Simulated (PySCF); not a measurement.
Dipole moment and polarisability of `CC(=O)[NH][GaH2-][AsH3+]`

Species: C2H9AsGaNO.
Structure used (PBE0-D3(BJ)/def2-SVP), in Å, numbered top down from 1:
```
atom  x, y, z in Å
C1    -2.5354    0.4376    0.3563
C2    -1.0573    0.2591    0.0815
O3    -0.2982    1.2299    0.1699
N4    -0.6352   -0.9771   -0.2273
Ga5    1.1957   -1.4605   -0.6189
As6    2.2446    0.7434    0.0966
H7    -3.1508   -0.0578   -0.4093
H8    -2.7699    1.5079    0.3839
H9    -2.7886   -0.0055    1.3323
H10   -1.3636   -1.6826   -0.2424
H11    1.5342   -1.4903   -2.1547
H12    1.7624   -2.5192    0.3965
H13    2.0146    1.3074    1.4680
H14    3.7719    0.7361    0.1289
H15    2.0606    1.9540   -0.7685
```

Level: wB97X-D/def2-SVPD (PySCF), static field, nuclei fixed, core orbitals frozen in the response. The polarisability tensor in these axes (au):

```
x   113.08   3.09  -1.65
y     3.09 105.94   7.13
z    -1.65   7.13  83.69
```

Question: What are the eigenvalues, a third of the trace, and Δα (Δα² = ½Σ(αi − αj)² over the three pairs)?

Answer: Principal values 81.41, 107.03 and 114.27 au; mean 100.90 au = 14.95 Å³ = 16.64 × 10⁻⁴⁰ C²·m²/J; Δα = 29.91 au (30 % of the mean).

Question: What is the dipole moment, and where does it point?

Answer: (-0.54, 0.20, 0.72) D, 0.93 D in size, pointing from the negative to the positive side. Measured along this direction, the outermost atoms are H11 at the negative end and H9 at the positive end.

Question: Directions of the eigenvectors, and the extent of the frame along each?

Answer: Largest value along (0.93, 0.38, 0.04), where the nuclei span 6.73 Å; middle along (-0.37, 0.88, 0.30), 5.22 Å; least along (0.08, -0.29, 0.95), 2.75 Å. The response follows the extents in order.

Question: Orientational against electronic polarisability at 400 K (dilute gas, rigid molecules)?

Answer: In Gaussian units μ²/3kT = 5.18 Å³ against 14.95 Å³, a ratio of 0.35; the Debye molar polarisation (4π/3)N_A(α + μ²/3kT) is 50.8 cm³/mol, leaving out the vibrational part.

Question: In TDDFT the mean static polarisability is Σ f/ω² over all singlet excitations (ω in hartree). How much of it do the 10 lowest give? Their energies (eV) and oscillator strengths: 5.94, 0.0014; 6.36, 0.0041; 6.54, 0.0129; 6.76, 0.0019; 6.89, 0.0064; 6.95, 0.0513; 7.15, 0.0043; 7.23, 0.0495; 7.34, 0.2020; 7.52, 0.0049.

Answer: They add up to 4.85 au, 4.8 % of the 100.90 au; the largest single term is 2.78 au, from the state at 7.34 eV. Terms in order: 0.03, 0.08, 0.22, 0.03, 0.10, 0.79, 0.06, 0.70, 2.78, 0.06 au. Higher excitations give the rest. The strengths listed sum to 0.339.

Question: What are the principal values of the traceless quadrupole moment, Θ = ½Σq(3rr − r²1), about the centre of nuclear charge?

Answer: -11.84, -4.56, 16.40 D·Å. The values depend on the origin, since the dipole doesn't vanish. The electronic extent ⟨r²⟩ about the same centre is 1521 bohr², a root-mean-square distance of 2.06 Å for the 100 electrons.

Question: Molar refractivity from α?

Answer: Lorentz–Lorenz: R = (4π/3)N_A α = 2.5225 cm³/(mol·Å³) × 14.95 Å³ = 37.7 cm³/mol, in the limit of long wavelengths.

The structure is a single PBE0-D3(BJ)/def2-SVP conformer in the gas phase; no vibrational or solvent corrections. The calculation is non-relativistic, for gallium and arsenic too.

These values come from a run that also computed excited states and ΔSCF ions. The run took 4.3 min wall (with the writing of density and orbital grids) on one thread of an Intel Xeon at 2.80 GHz, shared host with 64 logical CPUs at a one-minute load of 8.6, and the process peaked at 1.1 GiB of memory.
